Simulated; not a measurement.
Reaction (formal exchange of groups at the Si–C bond): `O=C1OC1[SiH3]` + acetaldehyde → `CC(=O)[SiH3]` + `O=C1CO1`

Program: an electronic-structure code. Geometries: PBE0-D4/def2-TZVP. ΔE: electronic, gas phase. CBS: MP2 limit from def2 TZ/QZ plus the TZ coupled-cluster correction, frozen cores. This one scheme is used for every species. DFT in def2-TZVPP.

`O=C1OC1[SiH3]`:

```xyz
9

O     0.334   -1.366    2.303
C     0.516   -1.053    1.179
O     0.689   -1.625    0.002
C     0.701   -0.093    0.113
Si   -0.726    0.789   -0.741
H     1.709    0.300   -0.009
H    -0.525    0.727   -2.209
H    -1.991    0.121   -0.355
H    -0.708    2.201   -0.284
```

`CC=O`:

Cartesian coordinates in Å:
```
C 0.627 -0.048 0.146
C -0.831 0.048 -0.165
O -1.708 -0.389 0.527
H 1.139 -0.571 -0.668
H 0.791 -0.568 1.089
H 1.057 0.958 0.189
H -1.076 0.570 -1.117
```

`CC(=O)[SiH3]`:

Cartesian coordinates in Å:
```
C -0.400 -1.419 -0.273
C -0.708 0.035 -0.067
O -1.836 0.469 -0.112
Si 0.708 1.310 0.287
H 0.115 -1.815 0.608
H -1.314 -1.984 -0.461
H 0.294 -1.533 -1.113
H 0.676 2.324 -0.795
H 2.048 0.665 0.331
H 0.417 1.949 1.594
```

`O=C1CO1`:

Z-matrix (Å, degrees):
```
C
C 1 1.441
O 1 1.504 2 53.3
H 1 1.085 2 120.6 3 -98.1
H 1 1.085 2 120.6 3 98.0
O 2 1.181 1 155.2 3 180.0
```

```json
{"level": "PBE-D4", "ΔE (kJ/mol)": "12.7", "difference from CCSD(T)/CBS": "-4.9"}
{"level": "revPBE-D4", "ΔE (kJ/mol)": "12.7", "difference from CCSD(T)/CBS": "-4.9"}
{"level": "BLYP-D4", "ΔE (kJ/mol)": "13.6", "difference from CCSD(T)/CBS": "-4.0"}
{"level": "B97M-V", "ΔE (kJ/mol)": "16.9", "difference from CCSD(T)/CBS": "-0.7"}
{"level": "PBE0-D4", "ΔE (kJ/mol)": "15.4", "difference from CCSD(T)/CBS": "-2.2"}
{"level": "r2SCAN0-D4", "ΔE (kJ/mol)": "17.2", "difference from CCSD(T)/CBS": "-0.4"}
{"level": "BHLYP-D4", "ΔE (kJ/mol)": "18.5", "difference from CCSD(T)/CBS": "0.9"}
{"level": "ωB97X-V", "ΔE (kJ/mol)": "16.4", "difference from CCSD(T)/CBS": "-1.2"}
{"level": "B2PLYP", "ΔE (kJ/mol)": "18.1", "difference from CCSD(T)/CBS": "0.5"}
{"level": "BLYP", "ΔE (kJ/mol)": "14.4", "difference from CCSD(T)/CBS": "-3.2"}
{"level": "r2SCAN", "ΔE (kJ/mol)": "15.6", "difference from CCSD(T)/CBS": "-2.0"}
{"level": "r2SCAN0", "ΔE (kJ/mol)": "17.3", "difference from CCSD(T)/CBS": "-0.3"}
{"level": "CCSD(T)/def2-SVP", "ΔE (kJ/mol)": "18.7", "difference from CCSD(T)/CBS": "1.1"}
{"level": "MP2/def2-TZVPP", "ΔE (kJ/mol)": "20.6", "difference from CCSD(T)/CBS": "3.0"}
{"level": "HF/CBS(def2)", "ΔE (kJ/mol)": "21.7", "difference from CCSD(T)/CBS": "4.1"}
{"level": "CCSD/CBS(def2)", "ΔE (kJ/mol)": "18.3", "difference from CCSD(T)/CBS": "0.7"}
{"level": "CCSD(T)/CBS", "ΔE (kJ/mol)": "17.6", "difference from CCSD(T)/CBS": "0"}
```

Largest T1 diagnostic among the species: 0.017.

Leaving LDA and LC-ωPBE aside and taking each functional with its dispersion term where it has one, the values, not all of them listed here, spread over 6.0 kJ/mol, from PBE-D4 to PBE-QIDH. From BLYP to BHLYP (50 % exact exchange), in def2-TZVPP and without D4, ΔE moves by +4.5 kJ/mol.

CCSD(T)/CBS has its own doubt, a few kJ/mol and more with outer-core shells, so smaller differences from it don't rank the levels.

Wall-clock times of runs on species here (6 to 10 atoms): revPBE-D4/def2-TZVPP single point (4 runs), 0.65 to 3.1 s each; PBE-D4/def2-TZVPP single point (4 runs), 0.8 to 3.5 s each; BHLYP-D4/def2-TZVPP single point (4 runs), 0.8 to 4 s each; r2SCAN0-D4/def2-TZVPP single point (4 runs), 1.4 to 6.5 s each; PBE0-D4/def2-TZVP relaxation (4 runs), 11 to 41 s each; PBE0-D4/def2-TZVP vibrational analysis (4 runs), 21 s to 3 min each. They ran on 2 to 4 threads of various Arm Neoverse and Intel Xeon processors. The hosts were shared, so the times are rough. The program was a development build.
